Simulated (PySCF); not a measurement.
**Relativistic effects on the NMR shieldings of SMILES [CH3][Mo-]1234(<-[N]#[O+])(<-[N]#[O+])<-[cH]5[cH]->1[cH]->2[cH-]->3[cH]->45, C6H8MoN2O2**

Geometry (Å), atoms numbered from 1 in this order:
```xyz
19

Mo    0.2190    0.3188   -0.5559
C     0.0407    1.3044    1.5801
C     1.1938    0.4786    1.5868
C     0.7687   -0.8741    1.4379
C    -0.6464   -0.8740    1.3419
C    -1.1022    0.4653    1.4285
H     0.0308    2.3893    1.6777
H     2.2234    0.8186    1.6911
H     1.4132   -1.7516    1.4085
H    -1.2747   -1.7528    1.2112
H    -2.1400    0.7938    1.3899
N     1.7298    0.1918   -1.5381
O     2.7670    0.1397   -2.0641
N    -0.4450    1.6677   -1.5585
O    -0.8735    2.6080   -2.0945
C    -0.8501   -1.2721   -1.5734
H    -0.4675   -2.2618   -1.2767
H    -0.7219   -1.1657   -2.6597
H    -1.9279   -1.2303   -1.3482
```

Level of theory for the GIAO shieldings: PBE0/pcSseg-1 (x2c-TZVPall-2c with s functions decontracted on Mo), isolated molecule, Gaussian nuclear model, PBE0-D3(BJ)/def2-SVP geometry (PySCF 2.14.0).

Equivalent atoms are averaged.

Isotropic shieldings, SFX2C-1e:
```tsv
atoms	σ (ppm)
Mo1	671
O13/O15	-464.1
N12/N14	-347.4
C2/C3/C4/C5/C6	79.9
C16	182.3
H7/H8/H9/H10/H11	25.59
H17/H18/H19	30.58
```

Q: Give the shieldings of the two-component calculation and the changes.

A: 
```
           atoms  place against the nearest atom past Zn  spin change  σ, full (ppm)
             Mo1                                  itself         +440           1111
         O13/O15                            2 bonds away         +6.2         -457.9
         N12/N14                                  bonded         +7.0         -340.4
  C2/C3/C4/C5/C6                                  bonded         +0.5           80.4
             C16                                  bonded         +2.6          184.9
H7/H8/H9/H10/H11                            2 bonds away        -0.08          25.51
     H17/H18/H19                            2 bonds away        -0.17          30.42
```

Spin change: spin–orbit X2C less spin-free X2C; at a heavy nucleus it also holds the spin-dependent field terms, which shield all compounds of the element alike (a few ppm at F already). Among H and C the largest spin change is at C16 (bonded): shielded by 2.6 ppm, so its chemical shift falls against a spin-free estimate.

Q: How much does spin–orbit coupling lower the total energy, and what happens to the HOMO–LUMO gap?

A: With screened-nuclear spin–orbit coupling the energy falls by 7.2 eV, nearly all of it in the cores of the heavy atoms; the gap stays at 3.69 eV.

Cost: of two timed runs behind this (inputs of 19 atoms), the shorter needed 3.5 min of wall time and the longer 12 min, on one thread of Arm Neoverse V2. The hosts were shared, so the times are rough.
